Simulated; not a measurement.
Br3+, 32 electrons, occupied as [Ar] 3d10 4s2 4p2. Method: non-relativistic Kohn-Sham, PBEsol, spin-polarised, spherical densities, point nucleus; open shells are filled with parallel spins first; computed with a radial shooting solver on a logarithmic mesh with Libxc functionals.

Local quantities along the radius. ELF = 1/(1 + alpha^2) is the electron localisation function; alpha = (tau - tau_W)/tau_unif compares the Pauli kinetic energy density with that of the uniform gas (summed over spins); -r V(r) is the screened charge that the Kohn-Sham potential of spin up presents (atomic units).

r (bohr),ELF,alpha,-r V(r)
0.002488,1.000,0.01829,34.66
0.002851,1.000,0.01892,34.61
0.003266,1.000,0.01968,34.55
0.003742,1.000,0.02058,34.48
0.004287,1.000,0.02167,34.40
0.004912,0.999,0.02298,34.30
0.005627,0.999,0.02460,34.20
0.006447,0.999,0.02659,34.08
0.007445,0.999,0.02923,33.93
0.00853,0.999,0.03241,33.78
0.009773,0.999,0.03648,33.60
0.0112,0.998,0.04179,33.39
0.01283,0.998,0.04883,33.16
0.0147,0.997,0.05836,32.90
0.01684,0.995,0.07155,32.60
0.01929,0.992,0.09027,32.27
0.02228,0.986,0.1195,31.88
0.02552,0.975,0.1614,31.46
0.02924,0.952,0.2256,31.00
0.0335,0.904,0.3258,30.49
0.03838,0.812,0.4819,29.92
0.04397,0.661,0.7157,29.30
0.05038,0.486,1.029,28.61
0.05772,0.352,1.357,27.86
0.06666,0.295,1.547,27.00
0.07637,0.322,1.451,26.13
0.0875,0.423,1.167,25.21
0.1002,0.568,0.8721,24.23
0.1148,0.695,0.6624,23.18
0.1316,0.768,0.5496,22.06
0.1507,0.784,0.5243,20.89
0.1727,0.738,0.5966,19.66
0.1995,0.591,0.8312,18.32
0.2285,0.391,1.247,17.01
0.2618,0.265,1.664,15.67
0.2999,0.275,1.626,14.35
0.3436,0.413,1.192,13.06
0.3937,0.602,0.8132,11.77
0.4511,0.727,0.6125,10.52
0.5168,0.776,0.5380,9.344
0.5968,0.765,0.5543,8.232
0.6838,0.694,0.6638,7.321
0.7834,0.544,0.9149,6.544
0.8975,0.345,1.378,5.889
1.028,0.216,1.904,5.351
1.178,0.220,1.885,4.952
1.35,0.377,1.286,4.670
1.546,0.627,0.7717,4.434
1.786,0.782,0.5280,4.213
2.046,0.807,0.4891,4.016
2.344,0.746,0.5840,3.809
2.685,0.582,0.8472,3.608
3.077,0.326,1.437,3.482
3.525,0.112,2.811,3.425
4.038,0.024,6.396,3.350
4.627,0.003,17.25,3.239
5.343,0.000,60.89,3.133

On this mesh the ELF has minima near r = 0.067, 0.26, 1.0 bohr, which separate the shells, and maxima near 0.15 (0.78), 0.52 (0.78), 2.0 (0.81).

Cost: the run behind this needed 0.16 s of wall time on one thread (processor not recorded).
